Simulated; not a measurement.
La4+, 53 electrons, occupied as [Kr] 4d10 5s2 5p5.

Method: scalar-relativistic Kohn-Sham, PBE, spin-polarised, spherical densities, finite nucleus; open shells are filled with parallel spins first (spin-orbit coupling, left out, can overturn this in heavy ions); Fermi nuclear charge, rms radius 4.855 fm; computed with a radial shooting solver on a logarithmic mesh with Libxc functionals.

Energy parts (eV):
part                      energy
total                 -231017.51
kinetic                244348.65
electron-nucleus      -557060.20
Hartree                 87189.76
exchange-correlation    -5495.73

Orbitals (lengths in bohr, moments of r in powers of bohr; r(max) is where P^2 peaks):
| orbital | occ. | eigenvalue (eV) | <r^2> | <r> | r(max) |
|---|---|---|---|---|---|
| 1s up | 1 | -38786.92 | 0.0008538 | 0.02507 | 0.01608 |
| 1s down | 1 | -38786.85 | 0.0008538 | 0.02507 | 0.01608 |
| 2s up | 1 | -6206.939 | 0.01362 | 0.1075 | 0.09094 |
| 2s down | 1 | -6206.905 | 0.01362 | 0.1075 | 0.09094 |
| 2p up | 3 | -5567.319 | 0.01084 | 0.09424 | 0.07313 |
| 2p down | 3 | -5567.261 | 0.01084 | 0.09424 | 0.07313 |
| 3s up | 1 | -1357.639 | 0.09291 | 0.2852 | 0.2604 |
| 3s down | 1 | -1357.582 | 0.09291 | 0.2852 | 0.2604 |
| 3p up | 3 | -1153.356 | 0.09294 | 0.2832 | 0.2548 |
| 3p down | 3 | -1153.291 | 0.09294 | 0.2832 | 0.2548 |
| 3d up | 5 | -859.8049 | 0.07969 | 0.2599 | 0.2101 |
| 3d down | 5 | -859.7416 | 0.07969 | 0.2599 | 0.2101 |
| 4s up | 1 | -304.3237 | 0.4821 | 0.6538 | 0.6081 |
| 4s down | 1 | -304.1969 | 0.4821 | 0.6538 | 0.6082 |
| 4p up | 3 | -237.8429 | 0.5450 | 0.6925 | 0.6351 |
| 4p down | 3 | -237.7134 | 0.5446 | 0.6924 | 0.6352 |
| 4d up | 5 | -141.6037 | 0.6798 | 0.7659 | 0.6711 |
| 4d down | 5 | -141.4340 | 0.6780 | 0.7651 | 0.6712 |
| 5s up | 1 | -74.9727 | 2.564 | 1.515 | 1.395 |
| 5s down | 1 | -74.0622 | 2.563 | 1.514 | 1.392 |
| 5p up | 3 | -57.4615 | 3.259 | 1.705 | 1.551 |
| 5p down | 2 | -56.5273 | 3.274 | 1.708 | 1.550 |

The highest occupied level is 5p down at -56.527 eV. The density falls to 0.001 e/bohr^3 at r = 3.35 bohr.

Timing: the calculation behind this needed 0.19 s (wall time) on one thread of Arm Neoverse V2. The host was shared with other jobs.
